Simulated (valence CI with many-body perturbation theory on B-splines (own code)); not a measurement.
Results of a calculation; reference values are marked as such.
**A CI+MBPT run for Og CVI**

Level of theory: valence CI with perturbative core correlation (CI+MBPT): three valence electrons over a frozen Dirac-Fock core [Ne], a basis of 11 s, 11 p, 9 d, 7 f, 5 g, 2 h, 1 i functions for each j, with the one-electron correlation potential Σ1 (screened to all orders), the two-electron term Σ2, the three-electron term Σ3, Breit, model QED; selected single and double excitations, second order for the rest (own B-spline code, finite nucleus).

Command, and the settings that its task file holds:

```sh
python run_cv.py task.json out
```

```
atom Og  Z=118  mass_number=295  rms_radius_fm=6.1352
core [Ne]
valence 3s2 3p1
avg = 1
basis = L
breit = 1
cap = 40000
capref = 1200
cscale = 1
de = 0.0
dress = 0
eps = 2e-08
h = 0.27
hh = 1
l2 = 3
lcore = 6
maxit = 60
n2 = 5
natural = 1
nlev = 60
nno = [7, 7, 6, 5, 4, 2, 1]
nroot = 26
nsp = [4, 4, 3, 2, 1, 0, 0]
pt2 = 1
qed = 1
rpa = 1
s1 = 1
s2 = 1
s3 = 1
screen = 1
tol = 2e-05
```

Q: Roughly how long does this run take on one core of Arm Neoverse V1, and how much memory?

A: 110 s on 1 thread of Arm Neoverse V1, with other jobs on the host, peak memory 0.65 GiB.

Log. The first blocks belong to the next ion, which gives the ionisation energy. Fields: 2J, parity (1 odd), roots, reference size, generating configurations, candidates as configurations/state functions, variational space P, stored matrix elements, Davidson steps; e2 is the range of second-order energies in hartree. The first line gives the box (bohr), its intervals, the orbitals and the steps of their self-consistent field. Window is the range of levels sought, series limit the energy at which the first omitted orbital would enter, core excitation an estimate of the first excitation out of the core, left out the lowest levels not solved, and shifts from estimates the range by which levels moved from their first estimate, all in cm⁻¹.

```
rmax 1.1 intervals 53 orbitals 81 references ['3s2 3p', '3s2 3d', '3s 3p2', '3s 3p 3d', '3p3'] scf 2 t 0.9
2J=0 par=0 roots 2 ref 20 generators 2 cand 362/362 P 378/378 nnz 0 it 0
2J=0 par=0 roots 2 ref 20 generators 2 cand 4/4 P 380/380 nnz 0 it 0
   second order: generators 4 cand 2/2 e2 -0.00000 -0.00000
2J=0 par=1 roots 2 ref 16 generators 2 cand 314/314 P 315/315 nnz 0 it 0
2J=0 par=1 roots 2 ref 16 generators 2 cand 15/15 P 326/326 nnz 0 it 0
   second order: generators 2 cand 4/4 e2 -0.00000 -0.00000
2J=2 par=1 roots 2 ref 41 generators 3 cand 828/828 P 783/783 nnz 0 it 0
2J=2 par=1 roots 2 ref 41 generators 3 cand 86/86 P 833/833 nnz 0 it 0
   second order: generators 4 cand 36/36 e2 -0.00000 -0.00000
reference levels 689, estimated 154, window 80785315 1/cm; series limit 147628830, core excitation 159897713
2J=1 par=1 roots 9 ref 53 generators 10 cand 5068/7503 P 4194/6351 nnz 4.8e+06 it 4
2J=1 par=1 roots 9 ref 53 generators 12 cand 2615/3705 P 4859/7468 nnz 6.5e+06 it 4
   second order: generators 15 cand 2942/4181 e2 -0.00001 -0.00000
2J=1 par=0 roots 9 ref 63 generators 11 cand 5072/7502 P 4373/6720 nnz 5.4e+06 it 4
2J=1 par=0 roots 9 ref 63 generators 11 cand 2466/3344 P 5003/7712 nnz 7e+06 it 4
   second order: generators 16 cand 2833/3953 e2 -0.00001 -0.00000
2J=3 par=1 roots 14 ref 85 generators 10 cand 6457/13212 P 4004/8000 nnz 7.8e+06 it 5
2J=3 par=1 roots 14 ref 85 generators 11 cand 3781/7796 P 6197/13009 nnz 2e+07 it 5
   second order: generators 18 cand 2839/5620 e2 -0.00001 -0.00000
2J=3 par=0 roots 13 ref 98 generators 9 cand 5459/11513 P 3831/7999 nnz 8.3e+06 it 5
2J=3 par=0 roots 13 ref 98 generators 9 cand 2935/6112 P 5772/12359 nnz 1.9e+07 it 5
   second order: generators 13 cand 2027/3417 e2 -0.00001 -0.00000
2J=5 par=0 roots 12 ref 98 generators 9 cand 6025/14319 P 3549/8000 nnz 8.4e+06 it 5
2J=5 par=0 roots 12 ref 98 generators 9 cand 3733/8917 P 5874/14126 nnz 2.6e+07 it 5
   second order: generators 15 cand 3947/9107 e2 -0.00001 -0.00000
2J=5 par=1 roots 12 ref 81 generators 8 cand 6010/14299 P 3488/7999 nnz 8.5e+06 it 5
2J=5 par=1 roots 12 ref 81 generators 9 cand 3735/8881 P 5807/14066 nnz 2.6e+07 it 5
   second order: generators 12 cand 2837/7207 e2 -0.00001 -0.00000
2J=7 par=1 roots 7 ref 58 generators 5 cand 5725/14086 P 3411/8000 nnz 8.8e+06 it 4
2J=7 par=1 roots 7 ref 58 generators 5 cand 3512/8644 P 5091/12472 nnz 2.1e+07 it 4
   second order: generators 10 cand 3238/9183 e2 -0.00001 -0.00000
2J=7 par=0 roots 6 ref 66 generators 4 cand 5676/13955 P 3342/7998 nnz 9.1e+06 it 5
2J=7 par=0 roots 6 ref 66 generators 4 cand 3570/8522 P 4941/12209 nnz 2e+07 it 5
   second order: generators 8 cand 4733/13835 e2 -0.00001 -0.00000
2J=9 par=1 roots 3 ref 27 generators 3 cand 4673/11411 P 2867/6745 nnz 7.3e+06 it 4
2J=9 par=1 roots 3 ref 27 generators 4 cand 3010/7192 P 3653/8738 nnz 1.2e+07 it 4
   second order: generators 4 cand 2224/5199 e2 -0.00002 -0.00001
2J=9 par=0 roots 3 ref 37 generators 3 cand 4718/11588 P 3017/7011 nnz 7.9e+06 it 4
2J=9 par=0 roots 3 ref 37 generators 3 cand 2997/7113 P 3754/8873 nnz 1.2e+07 it 4
   second order: generators 4 cand 3607/10116 e2 -0.00001 -0.00000
left out: unestimated 117175439, estimated 87252790, shifts from estimates -23 to 51
operators 0.8
```

The Davidson iterations converged.

No measured spectrum was set against this ion. As an estimate, large intervals hold to a few tenths of a per cent, small ones and those within an open d or f shell to about a per cent. The start configuration was taken from a lighter ion of the sequence.

| Property | Result |
| --- | --- |
| Valence energy | -2563.955 hartree |
| Ionisation energy | 22809 eV |
| Reference configurations for the orbitals | 3s2 3p, 3s2 3d, 3s 3p2, 3s 3p 3d, 3p3 |
| Radial orbitals | 81 |
| Box radius | 1.081 bohr |
| Largest variational space | 14126 |
| Lowest levels | (3s^2 3p1/2) J=1/2 0.0, (3s 3p1/2^2) J=1/2 323.1, (3s^2 3p3/2) J=3/2 4128.3, (3s 3p1/2 3p3/2) J=3/2 [a] 4387.6, (3s 3p1/2 3p3/2) J=5/2 4421.2, (3s 3p1/2 3p3/2) J=3/2 [b] 4453.9, (3s 3p1/2 3p3/2) J=1/2 4476.3, (3s^2 3d3/2) J=3/2 4559.8, (3s 3p1/2 3d3/2) J=3/2 [a] 4759.3, (3p1/2^2 3p3/2) J=3/2 4787.6, (3s 3p1/2 3d3/2) J=5/2 4800.9, (3s 3p1/2 3d3/2) J=1/2 4860.3, (3s 3p1/2 3d3/2) J=3/2 [b] 4882.2, (3p1/2^2 3d3/2) J=3/2 5158.5 eV |

Levels are named by their leading jj configuration (3d3/2^4 stands for four electrons in 3d with j = 3/2), which in mixed levels can hold well under half, so a name can repeat and another be missing. Letters in brackets count levels of one name in rising energy.
